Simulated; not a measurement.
Values are calculated unless marked as measured or tabulated.
Species: Tm XLIII. Configuration: [Ne] 3p6 3d9 4f2 (not the ground configuration).

Code: a radial shooting solver on a logarithmic mesh with Libxc functionals. Model: Dirac Kohn-Sham, B86b exchange with PBE correlation, spin-unpolarised, spherical densities, point nucleus; open shells fill j = l - 1/2 first.

Energy parts (Ry):
| part | energy |
|---|---|
| total | -24374.1837 |
| kinetic | 27139.1248 |
| electron-nucleus | -55692.8782 |
| Hartree | 4591.7798 |
| exchange-correlation | -412.2102 |

Orbitals (lengths in bohr, moments of r in powers of bohr):
| orbital | occ. | eigenvalue (Ry) | <r^2> | <1/r> |
|---|---|---|---|---|
| 1s1/2 | 2 | -4517.406 | 0.0005478 | 79.15 |
| 2s1/2 | 2 | -891.7044 | 0.008381 | 19.15 |
| 2p1/2 | 2 | -858.5950 | 0.006026 | 19.11 |
| 2p3/2 | 4 | -785.8079 | 0.007220 | 16.49 |
| 3p1/2 | 2 | -295.2437 | 0.04778 | 7.164 |
| 3p3/2 | 4 | -278.6867 | 0.05356 | 6.494 |
| 3d3/2 | 4 | -255.6808 | 0.04102 | 6.375 |
| 3d5/2 | 5 | -251.9458 | 0.04257 | 6.211 |
| 4f5/2 | 2 | -119.9176 | 0.1652 | 2.973 |
| 4f7/2 | 0 | -119.5269 | 0.1669 | 2.953 |

The highest occupied level is 4f5/2 at -1631.6 eV. The density falls to 0.001 e/bohr^3 at r = 0.99 bohr.

Time and hardware: the calculation behind this needed 0.1 s (wall time) on one thread of Intel Xeon Platinum 8375C. The host was shared with other jobs, which can slow a run.
